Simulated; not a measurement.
Reactions of `C[SiH2][SiH2]Br`.

Isolated molecules relaxed with PBE0-D4/def2-TZVP; ΔE leaves out vibrations. CCSD(T)/CBS adds triple-zeta CCSD(T) − MP2 to the extrapolated MP2 energy (def2 sets, frozen cores). This one scheme is used for every species, atoms too. No spin–orbit coupling; open shells (•) take unrestricted orbitals. Spin–orbit coupling would lower the free atoms: a little for C, Si; clearly for Br. def2 core potentials past Kr. Bonds to Br, Ga, In are less sure, by a few kJ/mol each and by 10 to 20 or more in all where they break to atoms, as the def2 sets lack core-valence functions. Scalar relativity is left out up to krypton. Each species was taken in one conformer, which may not be the lowest. Close contacts that the SMILES don't draw, and that count in the energies: Cl···B 2.17 Å in `C[SiH2]BCCl`.

```
                                                                reaction  HF/CBS(def2) (eV)  MP2/CBS(def2) (eV)
               `C[SiH2][SiH2]Br` + `S=CS` → `C[SiH2]C(=S)S` + `[SiH3]Br`              -0.06               -0.16
                       `C[SiH2][SiH2]Br` + H₂O → `O[SiH2][SiH2]Br` + CH₄              -1.06               -0.88
                               `C[SiH2][SiH2]Br` → `C[SiH3]` + `[SiH]Br`               1.77                2.16
                        `C[SiH2][SiH2]Br` + H₂O → `C[SiH2][SiH2]O` + HBr               0.10                0.29
      `C[SiH2][SiH2]Br` + `[SH][GaH2]` → `C[SiH2][S][GaH2]` + `[SiH3]Br`              -0.72               -0.77
             `C[SiH2][SiH2]Br` + `ClBCCl` → `C[SiH2]BCCl` + `Cl[SiH2]Br`               0.29                0.09
`C[SiH2][SiH2]Br` + `CC[O][InH2]` → `CC[O][InH][CH3]` + `[SiH3][SiH2]Br`               0.14                0.04
                             `C[SiH2][SiH2]Br` → Br• + C• + 7 H• + 2 Si•              28.01               36.58
                         `C[SiH2][SiH2]Br` + H₂ → `[SiH3]Br` + `C[SiH3]`              -0.54               -0.14
                               `C[SiH2][SiH2]Br` → `[SiH3]Br` + `C[SiH]`               2.18                2.62
```

Problem. Give the CCSD(T)/CBS values in the same order. (Estimate.)

Solution. The calculation gave: -0.07, -0.87, 2.02, 0.24, -0.66, 0.14, 0.07, 36.60, -0.16, 2.47 eV.

Largest T1 diagnostic: 0.018, for `S=CS`.

Wall-clock times of runs on species here (2 to 14 atoms): PBE0-D4/def2-TZVP relaxation (21 runs), 0.15 s to 1.7 min each on 2 to 4 threads, plus one NVIDIA H100 GPU for 2 of the runs; PBE0-D4/def2-TZVP vibrational analysis (18 runs), 0.15 s to 5.3 min each on 2 to 4 threads, plus one NVIDIA H100 GPU for 2 of the runs. They ran on various AMD EPYC and Arm Neoverse processors (where recorded). Some hosts and some GPUs were shared, so the times are rough. The program was a development build.
